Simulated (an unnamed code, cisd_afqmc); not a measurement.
System: GaNH4, charge 0, singlet. GaNH4 (SMILES [GaH2][NH2]).
B3LYP-D3(BJ)/def2-TZVP minimum from the unnamed code:
```
Ga
N 1 1.8237
H 2 1.0068 1 124.05
H 2 1.0068 3 111.90 1 180.00
H 1 1.5616 2 116.53 3 0.00
H 1 1.5616 5 126.93 2 180.00
```

Total energies in cc-pVDZ, 12 correlated electrons, 15 frozen orbitals. Radicals and triplets start from unrestricted determinants; spin-orbit coupling is neglected. Cores are frozen in correlated methods (noble-gas shells, and filled d and f shells in the p block). No relativity. AFQMC is phaseless with a CISD trial state; ± is one standard error, without the phaseless bias. Outlying blocks are dropped, and bars are widened where a walk drifts. Over all cases where full CI ran beside it in this data, AFQMC minus full CI had a median of +0.1 mEh and passed +0.4 mEh in a tenth of the cases.

```
method         program          energy (Eh)  minus CCSDTQ (mEh)
----------  ----------  -------------------  ------------------
HF             unnamed          -1979.99720              282.63
MP2            unnamed          -1980.24536               34.47
CCSD           unnamed          -1980.27224                7.60
CCSD(T)        unnamed          -1980.27865                1.18
CCSDT(Q)       unnamed          -1980.27990               -0.07
CCSDTQ         unnamed          -1980.27983                0.00
AFQMC/CISD  cisd_afqmc  -1980.2802 ± 0.0004          -0.3 ± 0.4
```

Rough core times of the unnamed code's runs on a shared machine: CCSD(T) under 20 s, CCSDT(Q) 30 s, CCSDTQ 10 min.
